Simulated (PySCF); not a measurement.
Trends in electronic spectra. Level of theory: TDDFT PBE0/def2-SVPD, vertical, gas phase, core orbitals frozen in the response (PySCF). Geometries: GFN2-xTB; one conformer of each isolated species. Triplets are in the Tamm–Dancoff approximation. 'Strongest' means the level of largest summed f among the lowest 8 singlets; it needn't be the same kind of state in each. Ions are computed without counter-ions or solvent.

Problem. Rank by computed LUMO energy, lowest first.
A. `F/C=C1\CCC(=S)C1`
B. `C[PH2+]C1=CC=CC=C1`
C. `[SiH3]c1ccncc1`
D. `CC1CPC1`

Solution. B (-5.40 eV), A (-2.25 eV), C (-1.20 eV), D (0.42 eV).

| SMILES | LUMO (eV) | f (strongest) | HOMO (eV) | first f ≥ 0.01 (nm) | gap (eV) | strongest (eV) | S1 mainly |
| --- | --- | --- | --- | --- | --- | --- | --- |
| C[PH2+]c1ccccc1 | -5.40 | 0.20 | -11.68 | 237 | 6.28 | 6.56 | H→L (77%) |
| F/C=C1\CCC(=S)C1 | -2.25 | 0.16 | -6.47 | 226 | 4.22 | 5.49 | H→L (99%) |
| [SiH3]c1ccncc1 | -1.20 | 0.56 | -7.39 | 226 | 6.19 | 7.07 | H→L (99%) |
| CC1CPC1 | 0.42 | 0.08 | -6.67 | 211 | 7.09 | 6.79 | H→L (98%) |

H and L stand for HOMO and LUMO.

Run times: 4 timed runs behind this (TDDFT PBE0/def2-SVPD; inputs of 14 to 18 atoms) took 15 to 87 s of wall time each, on one thread of Arm Neoverse N1 or Arm Neoverse V2 (where recorded). Some hosts were shared, so the times are rough.
